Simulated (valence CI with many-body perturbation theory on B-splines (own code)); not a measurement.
# Forbidden lines of Rn LXIV

Level of theory: valence CI with perturbative core correlation (CI+MBPT): five valence electrons over a frozen Dirac-Fock core [Ar], radial functions for each j: 7 s, 7 p, 8 d, 6 f, 4 g, 1 h, with the one-electron correlation potential Σ1, the two-electron term Σ2, the three-electron term Σ3, Breit, model QED; selected CI, second order for the rest (own B-spline code, finite nucleus).

The last digits are not significant, and no measured levels were compared; by estimate large intervals hold to a few tenths of a per cent, small ones and those within an open d or f shell to about a per cent. The list stops below the first excitations out of the core. Only levels of the ground parity were solved; by the run's estimate the other parity begins above the list, which can be wrong where configurations are misplaced.

Lines 51 to 59 of 59 in falling wavelength, among levels below 2469600 cm⁻¹, chosen from the decays that carry over 1 % of a level's rate. Wavelengths and rates use the calculated energies. Electric multipoles are in the length gauge, E1 and E2 with the static RPA response of the core. S is in atomic units (e²a₀⁴ for E2 and M2, e²a₀⁶ for E3), for M1 in squared Bohr magnetons. Weak lines are less certain than strong ones. Lines between different terms over intervals too small for the method are left out, as are lines whose strength nearly cancels. The highest levels of a list are the least certain.

Levels are named by their leading jj configuration (3d3/2^4 stands for four electrons in 3d with j = 3/2), which in mixed levels can hold well under half, so a name can repeat and another be missing. Letters in brackets count levels of one name in rising energy.

| λ vac (Å) | Upper | Lower | Type | A (s⁻¹) | S (a.u.) |
| --- | --- | --- | --- | --- | --- |
| 79.05 | (3d3/2^3 3d5/2^2) J=5/2 [b] | (3d3/2^4 3d5/2) J=5/2 | E2 | 1.74e+04 | 2.87e-04 |
| 78.96 | (3d3/2^2 3d5/2^3) J=9/2 [b] | (3d3/2^3 3d5/2^2) J=7/2 [a] | M1 | 5.00e+06 | 9.13e-01 |
| 77.56 | (3d3/2^2 3d5/2^3) J=3/2 [b] | (3d3/2^3 3d5/2^2) J=3/2 [a] | M1 | 3.40e+06 | 2.35e-01 |
| 77.55 | (3d3/2^2 3d5/2^3) J=7/2 [b] | (3d3/2^3 3d5/2^2) J=7/2 [a] | M1 | 5.43e+05 | 7.51e-02 |
| 76.64 | (3d3/2^3 3d5/2^2) J=7/2 [b] | (3d3/2^4 3d5/2) J=5/2 | M1 | 9.65e+05 | 1.29e-01 |
| 75.98 | (3d3/2^3 3d5/2^2) J=1/2 | (3d3/2^4 3d5/2) J=5/2 | E2 | 1.35e+04 | 6.12e-05 |
| 75.88 | (3d3/2^2 3d5/2^3) J=3/2 [a] | (3d3/2^3 3d5/2^2) J=5/2 [a] | M1 | 1.49e+07 | 9.68e-01 |
| 70.45 | (3d3/2^2 3d5/2^3) J=3/2 [b] | (3d3/2^3 3d5/2^2) J=5/2 [a] | M1 | 5.87e+05 | 3.05e-02 |
| 66.90 | (3d3/2^3 3d5/2^2) J=3/2 [b] | (3d3/2^4 3d5/2) J=5/2 | M1 | 1.69e+06 | 7.51e-02 |

Time and hardware: the run behind this took 1.8 min on one thread of Intel Xeon 6975P-C (Granite Rapids). The host was shared, so the time is rough.
